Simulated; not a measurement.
Isoelectronic series with 36 electrons, each ion in its NIST ground configuration. Method: Dirac Kohn-Sham, PBE, spin-unpolarised, spherical densities, finite nucleus; Fermi nuclear charge, rms radius of each element as measured or else 0.836 A^(1/3) + 0.57 fm; computed with a radial shooting solver on a logarithmic mesh with Libxc functionals. Total energies (hartree) and orbital eigenvalues (eV):

| ion | configuration | E (hartree) | 4p3/2 | 4p1/2 | 4s1/2 | 3d5/2 |
|---|---|---|---|---|---|---|
| Kr | [Kr] | -2790.45584 | -9.0413 | -9.6775 | -23.0402 | -80.8365 |
| Nb5+ | [Kr] | -3815.18980 | -93.2229 | -95.5980 | -119.0895 | -259.2018 |
| Pd10+ | [Kr] | -5018.03249 | -226.9303 | -232.5878 | -266.3288 | -521.4683 |
| Sb15+ | [Kr] | -6402.82805 | -406.2174 | -417.3675 | -461.5686 | -862.0968 |
| Ba20+ | [Kr] | -7974.7324 | -630.1399 | -649.8291 | -704.7915 | -1279.416 |
| Pm25+ | [Kr] | -9740.0905 | -898.4936 | -930.8006 | -996.9001 | -1772.690 |
| Dy30+ | [Kr] | -11706.4859 | -1211.384 | -1261.655 | -1339.333 | -2341.550 |
| Lu35+ | [Kr] | -13883.1201 | -1569.090 | -1644.223 | -1733.998 | -2985.798 |
| Os40+ | [Kr] | -16281.0342 | -1972.003 | -2080.816 | -2183.287 | -3705.335 |
| Tl45+ | [Kr] | -18913.4281 | -2420.611 | -2574.292 | -2690.124 | -4500.115 |
| Rn50+ | [Kr] | -21796.0526 | -2915.479 | -3128.172 | -3258.049 | -5370.127 |
| Pa55+ | [Kr] | -24949.4618 | -3457.232 | -3746.837 | -3891.563 | -6315.347 |
| Cm60+ | [Kr] | -28397.3065 | -4046.572 | -4435.762 | -4595.973 | -7335.773 |
| Md65+ | [Kr] | -32170.9997 | -4684.248 | -5201.936 | -5378.102 | -8431.349 |

Run times: 14 timed runs behind this took 0.11 to 0.13 s of wall time each (median 0.12 s), on one thread (processor not recorded).
